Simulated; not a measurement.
Isolated molecules relaxed with PBE0-D4/def2-TZVP; ΔE leaves out vibrations. CBS: MP2 limit from def2 TZ/QZ plus the TZ coupled-cluster correction, frozen cores. DFT in def2-TZVPP. Each species was taken in one conformer, which may not be the lowest.

`CC(C)[O][AlH2]` + `C#CNCN` → `C#CN(C)CN` + `CC[O][AlH2]`  (substitution at a C–C bond)

`CC(C)[O][AlH2]`:

Z-matrix (Å, degrees):
```
C
C 1 1.517
H 1 1.093 2 110.9
H 1 1.091 2 110.3 3 120.4
H 1 1.094 2 110.3 3 -120.0
C 2 1.517 1 111.9 3 60.7
O 2 1.403 1 109.2 3 -174.6
H 2 1.099 1 108.1 3 -58.6
H 6 1.093 2 111.1 1 -179.7
H 6 1.093 2 110.7 1 -59.7
H 6 1.094 2 110.7 1 60.1
Al 7 1.681 2 142.1 1 -117.0
H 12 1.578 7 115.3 2 178.3
H 12 1.585 7 121.3 2 -1.9
```

`C#CNCN`:

```xyz
11

C     2.685    0.441   -0.200
C     1.588    0.058    0.117
N     0.349   -0.302    0.476
C    -0.764    0.107   -0.399
N    -2.049   -0.005    0.212
H     3.658    0.775   -0.465
H     0.277   -1.258    0.797
H    -0.567    1.147   -0.665
H    -0.768   -0.476   -1.327
H    -2.329   -0.965    0.352
H    -2.079    0.476    1.101
```

`C#CN(C)CN`:

```xyz
14

C    -1.417   -0.769   -1.834
C    -0.911   -0.331   -0.832
N    -0.338    0.124    0.286
C    -0.799    1.413    0.766
C     1.120   -0.086    0.379
N     1.548   -1.427    0.163
H    -1.888   -1.168   -2.699
H    -0.436    2.246    0.149
H    -1.889    1.431    0.765
H    -0.448    1.556    1.790
H     1.636    0.566   -0.340
H     1.404    0.234    1.385
H     1.337   -1.727   -0.780
H     1.082   -2.062    0.800
```

`CC[O][AlH2]`:

```xyz
11

C     1.575    0.321    0.291
C     0.185    0.771   -0.101
O    -0.522   -0.269   -0.722
Al   -1.909   -1.140   -0.318
H     2.118   -0.043   -0.584
H     2.138    1.149    0.729
H     1.530   -0.488    1.025
H     0.254    1.610   -0.803
H    -0.351    1.138    0.787
H    -2.665   -0.786    1.030
H    -2.352   -2.262   -1.333
```

| species | PBE0 energy (Eh) |
| --- | --- |
| `CC(C)[O][AlH2]` | -437.16027 |
| `C#CNCN` | -227.16552 |
| `C#CN(C)CN` | -266.43726 |
| `CC[O][AlH2]` | -397.87747 |

Q: Work out ΔE.

A: ΔE = (-266.43726) + (-397.87747) − (-437.16027) − (-227.16552) = 0.01106 Eh = +29.0 kJ/mol. CCSD(T)/CBS gives +29.8 kJ/mol.

Largest T1 diagnostic among the species: 0.012.

Wall-clock times of runs on species here (11 to 14 atoms): PBE0-D4/def2-TZVPP single point (4 runs), 2 to 3.9 s each; PBE0-D4/def2-TZVP relaxation (4 runs), 27 to 75 s each; PBE0-D4/def2-TZVP vibrational analysis (2 runs), 3.3 to 4.1 min each; CCSD(T)/def2-TZVPP single point (4 runs), 1.9 to 16 min each. They ran on 2 to 4 threads of Arm Neoverse V1 or Arm Neoverse V2 (where recorded). Some hosts were shared, and the program was a development build.
